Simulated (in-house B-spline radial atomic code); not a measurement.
How numerical settings move a run on At⁵⁺, [Xe] 4f14 5d10 6s2. Computed with a B-spline radial code for spherical atoms: Dirac-Kohn-Sham PBE0, spherical fractional occupations, Fermi nucleus of rms radius 5.53912 fm.

Command:
```bash
python run_scf.py task.json out
```
Settings of the sound reference run:
```
Z                85
electrons        80
configuration    [Xe] 4f14 5d10 6s2
hamiltonian      dirac
method           pbe0
spin_polarised   False
nucleus          fermi
rms_radius       5.539119
mass_number      210
atomic_mass      209.9871
speed_of_light   137.036
knot_spacing     0.22
spline_order     8
gauss_points     12
box_radius       10.53
max_iterations   70
damping          0.5
damped_steps     3
diis_vectors     10
tolerance        1e-08
start            Thomas-Fermi
```

Time taken, with all properties: 1.4 s on 1 thread of Arm Neoverse V2, on a shared host.

It converges in 10 iterations to -22913.131513 hartree, with 6s1/2 at -69.9801 eV. The other runs change the listed settings, some to values that make no sense; their results aren't properties of the atom or ion. Radii are in bohr (the nuclear one in fm), a minus after a letter asks for a j subshell, and «unchanged» means within 1e-8 hartree. The run stops when the residual is below 10 × tolerance × max(1, Z/10), or a noise floor if that is larger, and the energy moves by less than 1e-8 × √|E| hartree; so very loose and very tight tolerances often act alike.

```tsv
changed settings	outcome
electrons = 81, configuration = [Xe] 4f14 5d10 6s2 2f1, max_iterations = 75	stopped with error: there is no 2f shell
first_knot = 1.18e-06	converged in 9 iterations, energy +3.24e-07 hartree from the reference, 6s1/2 level +6.0e-06 eV
box_radius = 42.12, max_iterations = 60, start = bare nucleus	converged in 11 iterations, energy +1.80e-08 hartree from the reference, 6s1/2 level +4.6e-06 eV
knot_spacing = 2, first_knot = 0.0118, max_iterations = 100, diis_vectors = 4, tolerance = 0.001	converged in 8 iterations, energy +5.23e+03 hartree from the reference, 6s1/2 level +2.3e+01 eV (the program warns: 6s1/2 reaches the box edge; 1s1/2 reaches the box edge)
first_knot = 0.0353, max_iterations = 50, tolerance = 1e-13	stopped with error: index 0 is out of bounds for axis 0 with size 0
diis_vectors = 20	converged in 10 iterations, energy unchanged
tolerance = 1e-06	converged in 8 iterations, energy unchanged, 6s1/2 level +2.9e-04 eV
diis_vectors = 0	converged in 18 iterations, energy unchanged, 6s1/2 level +2.3e-06 eV
first_knot = 0.00353	converged in 10 iterations, energy +1.09e+00 hartree from the reference, 6s1/2 level +2.6e-03 eV
diis_vectors = 1	not converged after 70 iterations, last residual 9.3e-05, last energy +1.27e-07 hartree from the reference
first_knot = 1.18e-05	converged in 10 iterations, energy +1.57e-06 hartree from the reference, 6s1/2 level -5.2e-06 eV
method = hf, spin_polarised = True	stopped with error: spin polarisation is not served with the Dirac Hamiltonian
diis_vectors = 2	converged in 13 iterations, energy unchanged, 6s1/2 level -1.5e-06 eV
```

What happens with first_knot = 0.0353?

Converged in 10 iterations, energy +1.57e+02 hartree from the reference, 6s1/2 level +2.3e-01 eV.

What happens with box_radius = 42.12, max_iterations = 100, damping = 0.8?

Converged in 10 iterations, energy +1.80e-08 hartree from the reference, 6s1/2 level +4.2e-06 eV.

What happens with electrons = 81, configuration = [Xe] 4f14 5d10 6s2 7s-1, max_iterations = 60?

Stopped with error: j subshells need the Dirac Hamiltonian and l > 0.

What happens with first_knot = 0.000118?

Converged in 10 iterations, energy -8.67e-06 hartree from the reference, 6s1/2 level -1.5e-06 eV.
